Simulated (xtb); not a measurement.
The aim was a calculation of BaCl (SMILES [Cl][Ba]), doublet, geometry from GFN2-xTB (such geometries of metal compounds can be far from the true shape) (the spin is typed, not shown lowest) with GFN2-xTB in xtb 6.7.1.

xtb was given this input:
```
$ xtb mol.xyz --gfn 2 --chrg 1 --uhf 1 --json

# file mol.xyz
2

Ba    -0.00000000    -0.00000000    -0.58554041
Cl     0.00000000     0.00000000     1.92883900
```

Output, abridged:

```
   ID    Z sym.   atoms
    1   56 Ba     1
    2   17 Cl     2

           -------------------------------------------------
          |                Calculation Setup                |
           -------------------------------------------------

           -------------------------------------------------
          |                 G F N 2 - x T B                 |
           -------------------------------------------------

          ...................................................
          :                      SETUP                      :
          :.................................................:
          :  # basis functions                  20          :
          :  # atomic orbitals                  18          :
          :  # shells                            6          :
          :  # electrons                         8          :
          :  max. iterations                   250          :
          :  Hamiltonian                  GFN2-xTB          :
          :  restarted?                      false          :
          :  GBSA solvation                  false          :
          :  PC potential                    false          :
          :  electronic temp.          300.0000000     K    :
          :  accuracy                    1.0000000          :
          :  -> integral cutoff          0.2500000E+02      :
          :  -> integral neglect         0.1000000E-07      :
          :  -> SCF convergence          0.1000000E-05 Eh   :
          :  -> wf. convergence          0.1000000E-03 e    :
          :  Broyden damping             0.4000000          :
          :  net charge                          1          :
          :  unpaired electrons                  1          :
          ...................................................

 iter      E             dE          RMSdq      gap      omega  full diag
   1      3.4218294  0.342183E+01  0.208E+02    2.77       0.0  T
   2     -4.0125586 -0.743439E+01  0.735E+01   17.81       1.0  T
   3     -4.1063318 -0.937733E-01  0.648E+01   13.64       1.0  T
   4     -4.3712339 -0.264902E+00  0.613E+01    3.22       1.0  T
   5     -4.1819679  0.189266E+00  0.522E+01    7.61       1.0  T
   6     -1.5399954  0.264197E+01  0.141E+02    1.00       1.0  T
   7     -1.1280882  0.411907E+00  0.148E+02    1.08       1.0  T
   8     -4.1140930 -0.298600E+01  0.462E+01   12.58       1.0  T
   9     -4.3855004 -0.271407E+00  0.429E+01    0.62       1.0  T
[...]
         :: total energy              -4.618842040837 Eh    ::
[...]
        10                         -0.1987963              -5.4095
        11                         -0.1981620              -5.3923
        12                         -0.1932832              -5.2595
        13                         -0.1932832              -5.2595
        14                         -0.1796099              -4.8874
        15                         -0.1796099              -4.8874
       ...                                ...                  ...
        18                          0.2672910               7.2734
      -------------------------------------------------------------
                  HL-Gap            0.0473893 Eh            1.2895 eV
             Fermi-level           -0.6269182 Eh          -17.0593 eV

     #   Z          covCN         q      C6AA      α(0)
     1  56 Ba       0.684     0.831  3998.136   287.667
     2  17 Cl       0.684     0.169    93.865    14.817

 Mol. C6AA /au·bohr⁶  :       4933.624132
 Mol. C8AA /au·bohr⁸  :    1336902.246496
 Mol. α(0) /au        :        302.484620

Wiberg/Mayer (AO) data.
largest (>0.10) Wiberg bond orders for each atom

 ---------------------------------------------------------------------------
     #   Z sym  total        # sym  WBO       # sym  WBO       # sym  WBO
 ---------------------------------------------------------------------------
     1  56 Ba   1.621 --     2 Cl   1.621
     2  17 Cl   1.621 --     1 Ba   1.621
 ---------------------------------------------------------------------------

Topologies differ in total number of bonds
Writing topology from bond orders to xtbtopo.mol

molecular dipole:
                 x           y           z       tot (Debye)
 q only:        0.000       0.000      -0.305
   full:        0.000      -0.000      -0.666       1.692
molecular quadrupole (traceless):
                xx          xy          yy          xz          yz          zz
 q only:       -1.629       0.000      -1.629       0.000       0.000       3.258
  q+dip:       -2.907       0.000      -2.907       0.000      -0.000       5.813
   full:       -1.925       0.000      -1.925      -0.000      -0.000       3.851

           -------------------------------------------------
          | TOTAL ENERGY               -4.618842040837 Eh   |
          | GRADIENT NORM               0.019259261212 Eh/α |
          | HOMO-LUMO GAP               1.289528268928 eV   |
           -------------------------------------------------

normal termination of xtb
```

**Question.** What went wrong, and how is it mended?

**Answer.** The charge was typed as 1. The run ends without an error, but with the wrong result: -4.61884 Eh against -5.07507 Eh for the correct input (286.3 kcal/mol). Signs: gap 1.29 eV in place of 3.65 eV; gradient norm 0.019 Eh/bohr in place of 0.000 Eh/bohr. Mend: --chrg 0.
```diff
-$ xtb mol.xyz --gfn 2 --chrg 1 --uhf 1 --json
+$ xtb mol.xyz --gfn 2 --chrg 0 --uhf 1 --json
```
